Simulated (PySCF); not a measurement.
The first ionisation energy along the 6p block

All values are computed (PySCF 2.14, energy differences of UHF-based or UKS calculations, no spin-orbit coupling). Values in eV. The last column holds reference values (NIST; (s) semi-empirical, (t) theoretical, else measured). Unmarked ones compare directly (S terms, centres of terms, or small fine structure); those marked * lie between the lowest fine-structure levels and include a spin-orbit shift.

```csv
element,configurations,UHF,PBE,r2SCAN,SCS-MP2 (valence),MP2 (valence and next inner shell),SCS-MP2 (valence and next inner shell),reference
"Tl (x2c-QZVPPall, spin-free X2C)",[Xe] 4f14 5d10 6s2 6p1 → [Xe] 4f14 5d10 6s2,4.997,5.413,5.491,5.170,5.320,5.235,5.464
"Pb (x2c-QZVPPall, spin-free X2C)",[Xe] 4f14 5d10 6s2 6p2 → [Xe] 4f14 5d10 6s2 6p1,6.576,6.988,7.105,6.795,7.024,6.893,7.417 *
"Bi (x2c-QZVPPall, spin-free X2C)",[Xe] 4f14 5d10 6s2 6p3 → [Xe] 4f14 5d10 6s2 6p2,8.217,8.574,8.767,8.474,8.774,8.591,7.286 *
"Po (x2c-QZVPPall, spin-free X2C)",[Xe] 4f14 5d10 6s2 6p4 → [Xe] 4f14 5d10 6s2 6p3,7.278,8.320,8.267,8.066,8.136,8.150,8.418 *
"At (x2c-QZVPPall, spin-free X2C)",[Xe] 4f14 5d10 6s2 6p5 → [Xe] 4f14 5d10 6s2 6p4,8.981,9.955,9.927,9.795,9.950,9.906,9.318 *
"Rn (x2c-QZVPPall, spin-free X2C)",[Rn] → [Xe] 4f14 5d10 6s2 6p5,10.753,11.610,11.660,11.570,11.807,11.698,10.748 *
```

For Pb, Bi, Po, At a determinant mixes LS terms or the coupling is close to jj, so these rows are model values.

"Valence" correlates the outer s and p shells and, in groups 3 to 12 and the f block, the outer d or f shell, open or full, or the next shell where the ion has no valence electron left; the wider scheme adds the next inner shell.
